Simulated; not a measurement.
Results of a calculation; reference values are marked as such.
All-electron atom: Ni4+ in [Ar] 3d6. Level of theory: non-relativistic Kohn-Sham, SOGGA, spin-polarised, spherical densities, point nucleus; open shells are filled with parallel spins first (a radial shooting solver on a logarithmic mesh with Libxc functionals).

Local quantities along the radius. ELF = 1/(1 + alpha^2) is the electron localisation function; alpha = (tau - tau_W)/tau_unif compares the Pauli kinetic energy density with that of the uniform gas (summed over spins); s = |grad rho|/(2 (3 pi^2)^(1/3) rho^(4/3)) is the reduced gradient; -r V(r) is the screened charge that the Kohn-Sham potential of spin up presents (atomic units); 4 pi r^2 rho is in e/bohr.

r (bohr)	ELF	alpha	s	-r V(r)	4 pi r^2 rho
0.003883	1.000	0.01759	0.3951	27.62	2.275
0.005056	1.000	0.01922	0.4037	27.50	3.612
0.006531	1.000	0.02150	0.4146	27.34	5.550
0.008505	0.999	0.02497	0.4297	27.14	8.428
0.01099	0.999	0.03016	0.4492	26.88	12.24
0.01431	0.998	0.03886	0.4762	26.55	17.26
0.01848	0.997	0.05346	0.5116	26.13	22.85
0.02387	0.994	0.08060	0.5592	25.61	28.34
0.03108	0.981	0.1385	0.6240	24.95	32.50
0.04015	0.934	0.2659	0.7002	24.17	33.67
0.05228	0.750	0.5781	0.7667	23.21	31.53
0.06753	0.423	1.169	0.7344	22.09	28.04
0.08794	0.283	1.592	0.5126	20.77	26.87
0.1136	0.432	1.147	0.3125	19.34	30.62
0.1479	0.709	0.6401	0.3230	17.72	36.71
0.1911	0.815	0.4766	0.4633	16.00	37.56
0.2468	0.717	0.6285	0.6617	14.20	29.75
0.3214	0.302	1.521	0.7358	12.30	19.14
0.4151	0.230	1.829	0.3452	10.51	15.89
0.5406	0.614	0.7931	0.2381	8.775	19.03
0.6983	0.789	0.5171	0.4211	7.241	19.19
0.9093	0.749	0.5794	0.6992	6.023	13.08
1.175	0.528	0.9456	1.128	5.253	6.049
1.529	0.183	2.114	1.953	4.745	1.822
1.976	0.030	5.712	3.656	4.490	0.3846
2.552	0.003	19.26	8.130	4.365	0.05137
3.323	0.000	102.8	24.11	4.165	0.003228

On this mesh the ELF has minima near r = 0.088, 0.37 bohr, which separate the shells, and maxima near 0.19 (0.81), 0.79 (0.79).

Cost: the run behind this took 0.16 s of wall time on one thread (processor not recorded).
